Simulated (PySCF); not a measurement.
Species: Hf(C5H4Me)I3, C6H7HfI3 (singlet state).
Bonds: Hf1–C2, Hf1–C4, Hf1–C5, Hf1–C6, Hf1–C7, Hf1–I15, Hf1–I16, Hf1–I17, C2–C3, C2–C4, C2–C7, C4–C5, C5–C6, C6–C7. Hydrogens: H8, H9, H10 on C3; H11 on C4; H12 on C5; H13 on C6; H14 on C7.

Method used: PBE0-D3(BJ)/def2-SVP geometry optimisation, gas phase, def2 core potentials past Kr in PySCF 2.14.0.

Problem. Give the optimised bond lengths and angles.

Solution. 
| bond | length (Å) |
| --- | --- |
| Hf1–C2 | 2.502 |
| Hf1–C4, Hf1–C7 | 2.488 |
| Hf1–C5, Hf1–C6 | 2.478 |
| Hf1–I15, Hf1–I16, Hf1–I17 | 2.727 |
| C2–C3 | 1.494 |
| C2–C4, C2–C7 | 1.422 |
| C3–H8, C3–H9, C3–H10 | 1.100 |
| C4–C5, C6–C7 | 1.416 |
| C4–H11, C7–H14 | 1.089 |
| C5–C6 | 1.417 |
| C5–H12, C6–H13 | 1.089 |

Bonds in one row agree within 0.01 Å and their mean is given. A selection of angles:
| angle | degrees |
| --- | --- |
| C2–Hf1–C4 | 33.1 |
| C2–Hf1–C5 | 55.2 |
| C2–Hf1–I15 | 95.1 |
| C2–Hf1–I16 | 98.5 |
| C2–Hf1–I17 | 143.0 |
| C4–Hf1–C5 | 33.2 |
| C4–Hf1–C6 | 54.9 |
| C4–Hf1–C7 | 54.7 |
| C4–Hf1–I15 | 127.8 |
| C4–Hf1–I16 | 84.7 |
| C4–Hf1–I17 | 121.8 |
| C5–Hf1–C6 | 33.2 |
| C5–Hf1–I15 | 140.4 |
| C5–Hf1–I16 | 105.7 |
| C5–Hf1–I17 | 91.0 |
| C6–Hf1–I15 | 110.0 |
| C6–Hf1–I16 | 137.9 |
| C6–Hf1–I17 | 88.5 |
| C7–Hf1–I16 | 131.7 |
| C7–Hf1–I17 | 117.2 |
| I15–Hf1–I16 | 104.1 |
| I15–Hf1–I17 | 105.4 |
| Hf1–C2–C3 | 120.9 |
| Hf1–C2–C4 | 72.9 |
| C3–C2–C4 | 126.4 |
| C3–C2–C7 | 126.6 |
| C4–C2–C7 | 107.0 |
| Hf1–C4–C2 | 74.0 |
| Hf1–C4–C5 | 72.9 |
| C2–C4–C5 | 108.6 |
| Hf1–C5–C4 | 73.9 |
| Hf1–C5–C6 | 73.5 |
| C4–C5–C6 | 107.9 |

Torsions: C4–Hf1–C2–C3 -123° (anticlinal); C2–Hf1–C5–C4 37° (synclinal); C2–Hf1–C6–C5 78° (synclinal). The mirror-image conformer, all signs reversed, is as good.

The 6 C–C bonds span 1.416 Å (C6–C7) to 1.494 Å (C2–C3), a spread of 0.078 Å. The 5 C–Hf bonds span 2.476 Å (Hf1–C5) to 2.502 Å (Hf1–C2), a spread of 0.026 Å. Hf1 (hafnium bonded to 5 C and 3 I) has angles from 33.1° to 143.0°.

Point group: near Cs, missed by 0.32 Å at most; the miss may be what the optimiser left on a soft mode. No frequency check. Torsions: Hf1–C2–C4–Hf1 0°, Hf1–C2–C7–Hf1 0°, Hf1–C4–C5–Hf1 0°, Hf1–C5–C6–Hf1 0°, Hf1–C6–C7–Hf1 0°.

On one thread of an Arm Neoverse V1 (shared host), this took 15 min and 1.5 GiB of memory at its peak. This is the geometry optimisation.
